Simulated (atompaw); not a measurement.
**Pseudopotential generation for polonium: PAW (atompaw), PBE, non-relativistic.**

| Property | Result |
| --- | --- |
| Element | Po (Z = 84) |
| Generator | atompaw 4.2.0.5 |
| Type | PAW |
| Functional | PBE |
| Relativity | non-relativistic |
| Frozen core | [Xe] 4f14 |
| Valence charge | 16 |
| Reference configuration | 5d10 6s2 6p3 (charge +1) |
| Partial waves | 6s (bound): rc 1.55 bohr; 6s channel at -0.4 Ry: rc 1.55 bohr; 6p (bound): rc 2.00 bohr; 6p channel at 0.4 Ry: rc 2.00 bohr; 5d (bound): rc 1.35 bohr; 5d channel at -0.25 Ry: rc 1.35 bohr |
| Local potential | bessel scheme, radius 2.00 bohr |
| Core correction | smooth core density matched at 1.05 bohr |
| Augmentation charge | sinc compensation charge, radius 1.85 bohr; PAW radius 2.00 bohr; waves and projectors: custom polynom2 7 10 vanderbiltortho |

Question: Does the generator finish with these settings?

Answer: No. atompaw 4.2.0.5 stopped with "atompaw: The overlap operator has at least one negative eigenvalue!": the overlap operator built from these waves and projectors is not positive definite.

The atompaw run behind this lasted 0.34 s of wall time on one thread (processor not recorded).
